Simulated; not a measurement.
Hs III, configuration [Rn] 5f14 6d5 7s1 (the NIST ground configuration).

Method: scalar-relativistic Kohn-Sham, PBE, spin-polarised, spherical densities, point nucleus; open shells are filled with parallel spins first (spin-orbit coupling, left out, can overturn this in heavy ions); computed with a radial shooting solver on a logarithmic mesh with Libxc functionals.

Energy parts (hartree):
part                        energy
total                  -42624.0945
kinetic                 55472.8366
electron-nucleus      -112727.0343
Hartree                 15267.4674
exchange-correlation     -637.3642

Orbitals (lengths in bohr, moments of r in powers of bohr; <r^-3> diverges for s and p1/2; r(max) is where P^2 peaks):
\begin{tabular}{lrrrrrr}
orbital & occ. & eigenvalue (hartree) & <r> & <r^-3> & r(max) & <1/r> \\ \hline
1s up & 1 & -6437.779 & 0.01044 & - & 0.005744 & 173.9 \\
1s down & 1 & -6437.778 & 0.01044 & - & 0.005744 & 173.9 \\
2s up & 1 & -1288.031 & 0.04386 & - & 0.03662 & 40.92 \\
2s down & 1 & -1288.026 & 0.04386 & - & 0.03662 & 40.92 \\
2p up & 3 & -986.4116 & 0.04359 & 97690 & 0.03347 & 29.84 \\
2p down & 3 & -986.4065 & 0.04359 & 97690 & 0.03347 & 29.84 \\
3s up & 1 & -341.8038 & 0.1142 & - & 0.1055 & 14.66 \\
3s down & 1 & -341.8018 & 0.1142 & - & 0.1055 & 14.66 \\
3p up & 3 & -261.0308 & 0.1232 & 25310 & 0.1133 & 11.65 \\
3p down & 3 & -261.0288 & 0.1232 & 25310 & 0.1133 & 11.65 \\
3d up & 5 & -209.3540 & 0.1133 & 2337 & 0.09361 & 10.55 \\
3d down & 5 & -209.3502 & 0.1133 & 2337 & 0.09361 & 10.55 \\
4s up & 1 & -95.89627 & 0.2441 & - & 0.2340 & 6.402 \\
4s down & 1 & -95.89159 & 0.2441 & - & 0.2340 & 6.402 \\
4p up & 3 & -69.78370 & 0.2720 & 7223 & 0.2598 & 5.268 \\
4p down & 3 & -69.77946 & 0.2720 & 7223 & 0.2598 & 5.268 \\
4d up & 5 & -50.09755 & 0.2808 & 625.4 & 0.2624 & 4.726 \\
4d down & 5 & -50.09249 & 0.2808 & 625.4 & 0.2624 & 4.726 \\
4f up & 7 & -31.25867 & 0.2679 & 146.3 & 0.2220 & 4.376 \\
4f down & 7 & -31.25386 & 0.2679 & 146.3 & 0.2220 & 4.376 \\
5s up & 1 & -24.30829 & 0.4860 & - & 0.4692 & 3.007 \\
5s down & 1 & -24.29723 & 0.4860 & - & 0.4692 & 3.007 \\
5p up & 3 & -15.74677 & 0.5602 & 1996 & 0.5347 & 2.477 \\
5p down & 3 & -15.73716 & 0.5602 & 1995 & 0.5348 & 2.476 \\
5d up & 5 & -8.72229 & 0.6371 & 149.8 & 0.5904 & 2.103 \\
5d down & 5 & -8.71262 & 0.6367 & 149.9 & 0.5904 & 2.104 \\
5f up & 7 & -2.28786 & 0.8040 & 23.25 & 0.6699 & 1.624 \\
5f down & 7 & -2.26419 & 0.7970 & 23.53 & 0.6693 & 1.634 \\
6s up & 1 & -4.60293 & 1.024 & - & 0.9508 & 1.322 \\
6s down & 1 & -4.55441 & 1.017 & - & 0.9478 & 1.334 \\
6p up & 3 & -2.46882 & 1.294 & 350.7 & 1.164 & 1.007 \\
6p down & 3 & -2.37170 & 1.278 & 365.7 & 1.154 & 1.023 \\
6d up & 5 & -0.89469 & 1.881 & 14.23 & 1.569 & 0.6751 \\
6d down & 0 & -0.75367 & 1.882 & 14.75 & 1.543 & 0.6800 \\
7s up & 1 & -0.92378 & 2.451 & - & 2.206 & 0.5177 \\
7s down & 0 & -0.78717 & 2.494 & - & 2.229 & 0.5066 \\
\end{tabular}

The highest occupied level is 6d up at -24.346 eV. Summed over all electrons, <r^2> = 61.15 bohr^2, which gives a Langevin (diamagnetic) susceptibility term of -48.4 x 10^-6 cm^3/mol. The density falls to 0.001 e/bohr^3 at r = 3.94 bohr.

Run on one thread of a shared host, so times are rough (Arm Neoverse V2): 0.42 s of CPU time, 0.42 s wall, 15 iterations on 2626 mesh points.
